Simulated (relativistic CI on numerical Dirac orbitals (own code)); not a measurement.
Computed by Dirac-Coulomb-Breit CI, orbitals from a KLI potential per configuration, QED by a radiative potential, unscaled Slater integrals (own radial code, finite nucleus).

CI space (outside the closed core [Ar]): 3d¹⁰4s, 3d¹⁰4p, 3d¹⁰4d, 3d¹⁰4f, 3d¹⁰5s, 3d¹⁰5p, 3d¹⁰5d, 3d¹⁰5f, 3d¹⁰5g, 3d¹⁰6s, 3d⁹4s², 3d¹⁰6p, 3d¹⁰6d, 3d¹⁰6f, 3d⁹4s4p, 3d¹⁰7s, 3d⁹4s4d, 3d¹⁰8s, 3d⁹4s4f, 3d⁹4s5s, 3d⁹4s5p, 3d⁹4s5d, 3d⁹4s5f. Double excitations out of closed p, d and f shells are left out; levels of such configurations are missing from the list, as are those of other unlisted configurations, and high levels can miss mixing partners.

At this charge energies of transitions that change n are usually good to better than 1 %, and those within a shell (Δn = 0) to a few per cent.

Outline of the computed level scheme of Rn LVIII. Lowest level of each configuration: 3d¹⁰4s ²S1/2 at 0.00 eV; 3d¹⁰4p ²P°1/2 at 128.93 eV; 3d¹⁰4d ²D3/2 at 545.07 eV; 3d¹⁰4f ²F°5/2 at 793.93 eV; 3d¹⁰5s ²S1/2 at 1501.46 eV; 3d¹⁰5p ²P°1/2 at 1564.73 eV; 3d¹⁰5d ²D3/2 at 1763.42 eV; 3d¹⁰5f ²F°5/2 at 1876.60 eV; 3d¹⁰5g ²G7/2 at 1932.70 eV.

Some strong electric-dipole decays among the lowest 16 levels: 3d¹⁰5g ²G9/2 → 3d¹⁰4f ²F°7/2 (5.4e+13 s⁻¹); 3d¹⁰5g ²G7/2 → 3d¹⁰4f ²F°5/2 (5.2e+13 s⁻¹); 3d¹⁰5f ²F°7/2 → 3d¹⁰4d ²D5/2 (3.0e+13 s⁻¹); 3d¹⁰5f ²F°5/2 → 3d¹⁰4d ²D3/2 (2.7e+13 s⁻¹); 3d¹⁰5s ²S1/2 → 3d¹⁰4p ²P°3/2 (1.8e+13 s⁻¹); 3d¹⁰5d ²D5/2 → 3d¹⁰4p ²P°3/2 (1.5e+13 s⁻¹); 3d¹⁰5p ²P°1/2 → 3d¹⁰4s ²S1/2 (1.2e+13 s⁻¹); 3d¹⁰5p ²P°1/2 → 3d¹⁰4d ²D3/2 (9.4e+12 s⁻¹).

LS names give the leading component of a level, which can be under half, so a name can repeat, a term be missing and a line seem to break the LS rules.

Timing: the run behind this took 1.4 s (wall time) on one thread of Arm Neoverse V1. The host was shared with other jobs.
